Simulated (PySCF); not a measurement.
Isomers of C6H13N.

All values: CAM-B3LYP/def2-SVPD (PySCF) at GFN2-xTB geometries, gas phase, one conformer each. Core orbitals are frozen in the response; Δα² is half the sum of the squared differences of the principal polarisabilities.

Question: Rank by HOMO–LUMO gap, highest first.
A. `[CH3:1][CH2:2][C@@H:3]1[CH2:4][CH2:5][C@@H:6]1[NH2:7]` with C1–C2–C3–C4 -174°, C5–C6–N7–H 66° and -175°, C2–C3–C4–C5 -132°, C3–C4–C5–C6 10°, C4–C5–C6–N7 105°, C2–C3–C6–C5 130°
B. `[CH2:1]1[CH2:2][CH2:3][CH2:4][NH:5][CH2:6][CH2:7]1` with C7–C1–C2–C3 90°, C1–C2–C3–C4 -69°, C2–C3–C4–N5 55°, C3–C4–N5–C6 -82°
C. `[CH3:1][C:2]([CH3:3])=[N:4][CH:5]([CH3:6])[CH3:7]` with C2–N4–C5–C6 -99° (2-isopropyliminopropane)
D. `[CH2:1]=[C:2]([CH2:3][CH3:4])[N:5]([CH3:6])[CH3:7]` with C1–C2–C3–C4 113°
E. `[CH3:1][C@@H:2]([NH2:3])[CH:4]1[CH2:5][CH2:6][CH2:7]1` with C1–C2–N3–H -58° and 61°, C1–C2–C4–C5 69°, C2–C4–C5–C6 129°, C4–C5–C6–C7 -9°, C5–C6–C7–C4 9°, C2–C4–C7–C6 -129°
F. `[CH3:1]/[CH:2]=[CH:3]\[CH2:4][CH2:5][NH:6][CH3:7]` with C2–C3–C4–C5 123°, C3–C4–C5–N6 -62°, C4–C5–N6–C7 -69°

Answer: E (9.67 eV), A (9.49 eV), C (9.36 eV), B (9.21 eV), F (8.93 eV), D (8.29 eV).

Question: Rank by dipole moment, highest first.
A. `[CH3:1][CH2:2][N:3]1[CH2:4][CH2:5][CH2:6][CH2:7]1` with C1–C2–N3–C4 -68°, C2–N3–C4–C5 -165°, N3–C4–C5–C6 20°, C4–C5–C6–C7 5°, C5–C6–C7–N3 -29° (1-ethylpyrrolidine)
B. `[CH3:1]/[CH:2]=[CH:3]\[CH2:4][CH2:5][NH:6][CH3:7]` with C2–C3–C4–C5 123°, C3–C4–C5–N6 -62°, C4–C5–N6–C7 -69°
C. `[CH2:1]=[N:2][CH2:3][C:4]([CH3:5])([CH3:6])[CH3:7]` with C1–N2–C3–C4 -124°
D. `[CH2:1]1[CH2:2][CH2:3][CH2:4][NH:5][CH2:6][CH2:7]1` with C7–C1–C2–C3 90°, C1–C2–C3–C4 -69°, C2–C3–C4–N5 55°, C3–C4–N5–C6 -82° (hexamethyleneimine)
E. `[CH3:1][C:2]([CH3:3])=[N:4][CH:5]([CH3:6])[CH3:7]` with C2–N4–C5–C6 -99° (2-isopropyliminopropane)

Answer: E (1.90 D), C (1.35 D), B (1.15 D), D (0.94 D), A (0.58 D).

All values together:

| SMILES | μ (D) | HOMO (eV) | LUMO (eV) | α (Å³) | Δα (Å³) |
| --- | --- | --- | --- | --- | --- |
| CCN1CCCC1 | 0.58 | -7.54 | 1.46 | 11.71 | 2.44 |
| C[C@@H](N)C1CCC1 | 1.23 | -8.25 | 1.42 | 11.59 | 2.45 |
| C=NCC(C)(C)C | 1.35 | -8.62 | 0.81 | 12.08 | 3.24 |
| CC[C@@H]1CC[C@@H]1N | 1.11 | -8.15 | 1.34 | 11.54 | 2.04 |
| CCC[C@@H]1CCN1 | 1.26 | -7.81 | 1.49 | 11.69 | 3.20 |
| CC(C)=NC(C)C | 1.90 | -8.13 | 1.23 | 12.27 | 4.07 |
| C=C(CC)N(C)C | 1.25 | -6.99 | 1.30 | 12.43 | 3.31 |
| C/C=C\CCNC | 1.15 | -7.65 | 1.28 | 12.16 | 3.12 |
| C1CCCNCC1 | 0.94 | -7.81 | 1.40 | 11.48 | 1.72 |

Conformers: `[CH3:1][CH2:2][N:3]1[CH2:4][CH2:5][CH2:6][CH2:7]1` with C1–C2–N3–C4 -68°, C2–N3–C4–C5 -165°, N3–C4–C5–C6 20°, C4–C5–C6–C7 5°, C5–C6–C7–N3 -29°; `[CH3:1][C@@H:2]([NH2:3])[CH:4]1[CH2:5][CH2:6][CH2:7]1` with C1–C2–N3–H -58° and 61°, C1–C2–C4–C5 69°, C2–C4–C5–C6 129°, C4–C5–C6–C7 -9°, C5–C6–C7–C4 9°, C2–C4–C7–C6 -129°; `[CH2:1]=[N:2][CH2:3][C:4]([CH3:5])([CH3:6])[CH3:7]` with C1–N2–C3–C4 -124°; `[CH3:1][CH2:2][C@@H:3]1[CH2:4][CH2:5][C@@H:6]1[NH2:7]` with C1–C2–C3–C4 -174°, C5–C6–N7–H 66° and -175°, C2–C3–C4–C5 -132°, C3–C4–C5–C6 10°, C4–C5–C6–N7 105°, C2–C3–C6–C5 130°; `[CH3:1][CH2:2][CH2:3][C@@H:4]1[CH2:5][CH2:6][NH:7]1` with C1–C2–C3–C4 -179°, C2–C3–C4–C5 174°, C3–C4–C5–C6 -129°, C4–C5–C6–N7 13°, C5–C6–N7–C4 -13°, C3–C4–N7–C6 133°; `[CH3:1][C:2]([CH3:3])=[N:4][CH:5]([CH3:6])[CH3:7]` with C2–N4–C5–C6 -99°; `[CH2:1]=[C:2]([CH2:3][CH3:4])[N:5]([CH3:6])[CH3:7]` with C1–C2–C3–C4 113°; `[CH3:1]/[CH:2]=[CH:3]\[CH2:4][CH2:5][NH:6][CH3:7]` with C2–C3–C4–C5 123°, C3–C4–C5–N6 -62°, C4–C5–N6–C7 -69°; `[CH2:1]1[CH2:2][CH2:3][CH2:4][NH:5][CH2:6][CH2:7]1` with C7–C1–C2–C3 90°, C1–C2–C3–C4 -69°, C2–C3–C4–N5 55°, C3–C4–N5–C6 -82°.

Timing: 9 timed runs behind this (TDDFT CAM-B3LYP/def2-SVPD; inputs of 20 atoms) needed 49 s to 1.9 min of wall time each (median 63 s), on one thread of Arm Neoverse N1 (where recorded). Some hosts were shared with other jobs.
